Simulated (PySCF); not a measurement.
Level of theory: PySCF with PBE0-D3(BJ)/def2-TZVP. Isolated molecules, 0 K electronic values unless said otherwise. One relaxed conformer stands for a flexible species; it need not be the lowest. 

Reference species (SMILES): `[SiH2]=C[SiH2][SiH3]` (Si–C–Si–Si torsion 0°) (neutral, multiplicity 1).

| Quantity | Value |
|---|---|
| HOMO–LUMO gap | 5.24 eV |
| HOMO | -6.94 eV |

Changed species: `C/[SiH]=[SiH]\[SiH3]`.

### Question
Predict the effect on the HOMO–LUMO gap and HOMO.

### Answer
the HOMO–LUMO gap decreases by 1.16 eV, to 4.08 eV; the HOMO rises by 1.19 eV, to -5.75 eV.
